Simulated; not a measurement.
`CB[CH2][AlH2]` + `BO` → `BO[CH2][AlH2]` + `BC`  (substitution at a C–B bond)

Gas-phase electronic energies from the program, PBE0-D4/def2-TZVP geometries. CCSD(T)/CBS is the MP2 limit (def2-TZVPP, def2-QZVPP) plus CCSD(T) − MP2 in def2-TZVPP, frozen cores. This one scheme is used for every species. Functionals use def2-TZVPP. Each species was taken in one conformer, which may not be the lowest.

```
          level  ΔE (eV)
         B2PLYP     1.55
CCSD/def2-TZVPP     1.58
```

Problem. What does CCSD(T)/CBS give? (Estimate.)

Solution. Computed: +1.62 eV. The listed levels differ from it by -0.07, -0.04 eV.

Problem. What do rigid-rotor, harmonic-oscillator terms from PBE0-D4/def2-TZVP frequencies (298.15 K, 1 bar) make of the CCSD(T)/CBS value? (An estimate is asked.)

Solution. Computed: ΔZPE = -0.07 eV, ΔH = +1.55 eV, ΔS = -3 J/(mol·K), ΔG = +1.56 eV.

Largest T1 diagnostic among the species: 0.014.

In def2-TZVPP, CCSD(T) changes the Hartree–Fock value by +0.20 eV (the triples alone add +0.02 eV) and MP2 changes it by +0.29 eV. From BLYP to BHLYP (50 % exact exchange), in def2-TZVPP and without D4, ΔE moves by +0.05 eV. At CCSD(T), def2-SVP lies −0.08 eV from the extrapolated value and def2-TZVPP −0.02 eV.

CCSD(T)/CBS has its own doubt, a few kJ/mol and more with outer-core shells, so smaller differences from it don't rank the levels.

Wall times of runs on species here (5 to 12 atoms): CCSD(T)/def2-SVP single point (4 runs), 0.3 to 3.9 s each; PBE0-D4/def2-TZVP vibrational analysis (4 runs), 13 s to 2.7 min each. They ran on 2 threads of AMD EPYC 7B13 or Intel Xeon Platinum 8259CL (where recorded). Some hosts were shared with other jobs. The program was a development build.
